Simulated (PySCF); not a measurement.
PySCF was given this input:
```python
from pyscf import gto, scf, dft

mol = gto.Mole()
mol.atom = '''
    C    -0.00784167    1.11611200    0.31081817
    C     0.00437126   -1.10877415    0.33611934
    C     0.74234133    0.00016550   -0.34377631
    C    -0.73861092   -0.00805308   -0.35162749
    H    -0.01393707    1.17992953    1.39377732
    H    -0.01059335    2.08133280   -0.18052822
    H    -0.00115845   -1.14801157    1.42025042
    H     0.01227604   -2.08489068   -0.13315037
    H     1.50009494   -0.00423893   -1.09685445
    H    -1.48824206   -0.02082279   -1.11269693
'''
mol.basis = 'def2-sv(p)'
mol.verbose = 4
mol.build()

mf = dft.RKS(mol)
mf.xc = 'pbe0'
mf.kernel()
```

Question: What number of basis functions does PBE0/def2-SV(P) (PySCF) give?

Answer: 68

Question: What nuclear repulsion energy does PBE0/def2-SV(P) give?

Answer: 116.8912 Eh

Question: Give the Mulliken (on the basis functions themselves) charges in atom order at the level PBE0/def2-SV(P).

Answer: C1 -0.21, C2 -0.21, C3 -0.15, C4 -0.15, H5 0.12, H6 0.13, H7 0.12, H8 0.13, H9 0.12, H10 0.12
